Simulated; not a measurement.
Stepwise reaction of `N[SiH2]N` with methanol, as a gas-phase model of exchange steps in deposition or etching. ΔE in kJ/mol.

Computed with an electronic-structure code on PBE0-D4/def2-TZVP structures; ΔE is electronic, products minus reactants. CBS: MP2 limit from def2 TZ/QZ plus the TZ coupled-cluster correction, frozen cores. This one scheme is used for every species. Functionals use def2-TZVPP. B3LYP here is the variant with VWN-RPA as its local correlation; programs differ in this. Each species was taken in one conformer, which may not be the lowest.

```json
{"step": "1", "reaction": "`N[SiH2]N` + CH₃OH → `CO[SiH2]N` + NH₃", "PBE-D4": "-46.3", "B3LYP-D4": "-50.8", "ωB97M-V": "-49.3", "CCSD(T)/CBS": "-49.2"}
```

**Question.** Give the row of step 2, `CO[SiH2]N` + CH₃OH → `CO[SiH2]OC` + NH₃. (Estimate.)

**Answer.** The program gave:
```json
{"step": "2", "reaction": "`CO[SiH2]N` + CH₃OH → `CO[SiH2]OC` + NH₃", "PBE-D4": "-43.3", "B3LYP-D4": "-49.0", "ωB97M-V": "-46.6", "CCSD(T)/CBS": "-48.0"}
```

**Question.** By hand: ΔE of the 2 steps together at CCSD(T)/CBS.

**Answer.** (-49.2) + (-48.0) = -97.2 kJ/mol, or -48.6 kJ/mol a step.

In ΔE the steps differ by no more than 1.2 kJ/mol. All are downhill at CCSD(T)/CBS. PBE-D4 differs from CCSD(T)/CBS by 2.9 to 4.7 kJ/mol a step. Isolated molecules leave out the surface, adducts and barriers. Largest T1 diagnostic: 0.011.

Wall-clock times of runs on species here (4 to 13 atoms): PBE-D4/def2-TZVPP single point (5 runs), 1.1 to 2.9 s each; PBE0-D4/def2-TZVP vibrational analysis (4 runs), 7.5 s to 3.4 min each. They ran on 2 to 4 threads of AMD EPYC 7R13 or Intel Xeon Platinum 8259CL (where recorded). Some hosts were shared with other jobs. The program was a development build.
